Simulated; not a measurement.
All-electron atom: the beryllium ion Be+ in [He] 2s1. Calculated with a radial shooting solver on a logarithmic mesh with Libxc functionals: scalar-relativistic Kohn-Sham, SCAN, spin-unpolarised, spherical densities, finite nucleus; meta-GGA in the generalised Kohn-Sham scheme; Fermi nuclear charge, rms radius 2.519 fm; without spin polarisation the odd electron is poorly described.

Normalised radial functions P(r) = r R(r), r in bohr:

r,1s,2s
0.03158,0.4099,0.0907
0.03889,0.4902,0.1084
0.0475,0.5785,0.1278
0.05848,0.6818,0.1504
0.07142,0.7912,0.1741
0.08794,0.9126,0.2000
0.1083,1.0374,0.2259
0.1322,1.1538,0.2488
0.1628,1.2617,0.2677
0.1989,1.3417,0.2774
0.2448,1.3870,0.2741
0.3015,1.3807,0.2517
0.3682,1.3172,0.2072
0.4533,1.1888,0.1330
0.5537,1.0124,0.0338
0.6817,0.7923,-0.0940
0.8394,0.5631,-0.2414
1.025,0.3629,-0.3949
1.262,0.2002,-0.5417
1.542,0.0981,-0.6442
1.898,0.0396,-0.6868
2.318,0.0131,-0.6517
2.854,0.0031,-0.5410
3.514,0.0005,-0.3845
4.293,0.0001,-0.2330
5.285,0.0000,-0.1119
6.455,0.0000,-0.0435
7.948,0.0000,-0.0121

1s: eigenvalue -120.21 eV, 0 radial nodes, <r> = 0.417 bohr, 90 % of the charge inside 0.751 bohr. 2s: eigenvalue -13.653 eV, 1 radial node at r = 0.587 bohr, <r> = 2.32 bohr, 90 % of the charge inside 3.59 bohr.

Cost: the calculation behind this took 0.41 s of wall time on one thread (processor not recorded).
